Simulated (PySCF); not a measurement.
Zero-point energy (kcal/mol) of eight compounds of closed-shell metals: PBE-D3(BJ) beside PBE0-D3(BJ), computed with PySCF for isolated molecules in the bases named; differences from unrounded values. The eight are the first of their class met in an unordered collection, after screening for sound electronic states; none was chosen by its value. Each level has its own optimised geometry.

```tsv
molecule	basis	PBE0-D3(BJ)	PBE-D3(BJ)	difference
AlClH4O2SSi, SMILES [SiH2]([S][Al]([OH])[OH])Cl	def2-SVP	30.88	29.74	-1.14
CH7AlO2Si, SMILES C[SiH2][Al]([OH])[OH]	def2-SVP	50.91	49.25	-1.67
Ga(F)2(OH)(NH3) (F2GaH4NO), SMILES N.[F][Ga]([F])[OH] (of its parts, which are bonded in the computed structure), neutral, multiplicity 1	def2-SVP	35.49	34.20	-1.29
C₃H₉Ga, SMILES CC[CH2][GaH2]	def2-SVP	66.43	64.30	-2.14
C2H8AlNO, SMILES [CH2]([Al]([NH2])[OH])C	def2-SVP	65.25	63.14	-2.11
Ga(OH)2(SeH) (GaH3O2Se), SMILES [OH][Ga]([SeH])[OH]	def2-SVP	22.24	21.31	-0.93
Ga(F)(NH2)2 (FGaH4N2), SMILES [NH2][Ga]([F])[NH2]	def2-SVP	32.93	32.04	-0.89
Al(F)2(Cl)(SH2) (AlClF2H2S), SMILES S.[F][Al]([Cl])[F] (of its parts, which are bonded in the computed structure), neutral, multiplicity 1	def2-SVP	15.74	15.13	-0.61
```

PBE-D3(BJ) lies below PBE0-D3(BJ) in 8 and above it in 0 of the eight; the mean signed difference is -1.35 and the largest -2.14 kcal/mol.
